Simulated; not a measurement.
`CO[Si](O)(O)O[SiH3]` + `[OH][SnH3]` → `[SiH3][O][SnH3]` + `CO[Si](O)(O)O`  (ligand exchange at the Si–O bond)

Program: an electronic-structure code. Geometries: PBE0-D4/def2-TZVP. ΔE: electronic, gas phase. CBS: MP2 limit from def2 TZ/QZ plus the TZ coupled-cluster correction, frozen cores. Functionals use def2-TZVPP. B3LYP here is the variant with VWN-RPA as its local correlation; programs differ in this. Elements past krypton have def2 core potentials. For Sn outer-core shells are correlated without core-valence functions, which leaves a few kJ/mol of doubt a bond. One conformer a species, not always the lowest.

| level | ΔE (kJ/mol) | difference from CCSD(T)/CBS |
| --- | --- | --- |
| PBE-D4 | 7.0 | 1.8 |
| r2SCAN-D4 | 6.3 | 1.1 |
| PBE0-D4 | 6.9 | 1.7 |
| B3LYP-D4 | 9.2 | 4.0 |
| ωB97X-V | 6.7 | 1.5 |
| ωB97M-V | 6.4 | 1.2 |
| B2PLYP | 6.0 | 0.8 |
| PBE | 5.4 | 0.2 |
| r2SCAN | 5.4 | 0.2 |
| PBE0 | 5.2 | 0.0 |
| B3LYP | 6.9 | 1.7 |
| HF/def2-TZVPP | 6.7 | 1.5 |
| MP2/def2-TZVPP | 4.4 | -0.8 |
| SCS-MP2/def2-TZVPP | 4.8 | -0.4 |
| CCSD/def2-TZVPP | 5.8 | 0.6 |
| CCSD(T)/def2-TZVPP | 5.5 | 0.3 |
| HF/def2-QZVPP | 6.8 | 1.6 |
| MP2/def2-QZVPP | 4.2 | -1.0 |
| SCS-MP2/def2-QZVPP | 4.7 | -0.5 |
| HF/CBS(def2) | 6.8 | 1.6 |
| MP2/CBS(def2) | 4.1 | -1.1 |
| CCSD/CBS(def2) | 5.4 | 0.2 |
| CCSD(T)/CBS | 5.2 | 0 |

Largest T1 diagnostic among the species: 0.014.

CCSD(T)/CBS has its own doubt, a few kJ/mol and more with outer-core shells, so smaller differences from it don't rank the levels.

Wall-clock times of runs on species here (6 to 15 atoms): PBE-D4/def2-TZVPP single point (4 runs), 0.8 to 2.8 s each on 2 to 4 threads, plus one NVIDIA H100 GPU for one of the runs; CCSD(T)/def2-QZVPP single point, 1.9 min on 4 threads. They ran on various AMD EPYC and Arm Neoverse processors (where recorded). Some hosts and some GPUs were shared, and the program was a development build.
